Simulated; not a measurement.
`[BH2][AlH][BH]O` + `[F][AlH][CH2][SiH3]` → `[BH2][AlH][CH2][SiH3]` + `O[BH][AlH][F]`  (redistribution)

Gas-phase electronic energies from the program, PBE0-D4/def2-TZVP geometries. CCSD(T)/CBS adds triple-zeta CCSD(T) − MP2 to the extrapolated MP2 energy (def2 sets, frozen cores). DFT in def2-TZVPP. B3LYP here is the variant with VWN-RPA as its local correlation; programs differ in this. One conformer a species, not always the lowest.

Task: Is it downhill or uphill in electronic energy at CCSD(T)/CBS, and by how much? (Estimate.)

Result: Computed: Uphill: ΔE = +4.0 kJ/mol.

Task: What do these levels give: PBE-D4, BLYP-D4, B3LYP-D4, r2SCAN0-D4, B2PLYP, PBE, revPBE, BLYP, CCSD(T)/def2-SVP, HF/def2-QZVPP, HF/CBS(def2), MP2/CBS(def2)? (Best estimate.)

Result: Computed: PBE-D4 8.3, BLYP-D4 6.0, B3LYP-D4 4.9, r2SCAN0-D4 7.4, B2PLYP 4.7, PBE 9.0, revPBE 8.8, BLYP 7.4, CCSD(T)/def2-SVP 4.0, HF/def2-QZVPP 2.7, HF/CBS(def2) 2.6, MP2/CBS(def2) 2.8 kJ/mol.

Largest T1 diagnostic among the species: 0.014.

Leaving LDA and LC-ωPBE aside and taking each functional with its dispersion term where it has one, the values, not all of them listed here, spread over 5.9 kJ/mol, from BHLYP-D4 to r2SCAN-D4.

Wall times of runs on species here (7 to 12 atoms): BLYP-D4/def2-TZVPP single point (4 runs), 1.6 to 3.4 s each; PBE0-D4/def2-TZVP vibrational analysis (4 runs), 65 s to 3.5 min each. They ran on 2 threads of various Arm Neoverse and Intel Xeon processors. The hosts were shared with other jobs. The program was a development build.
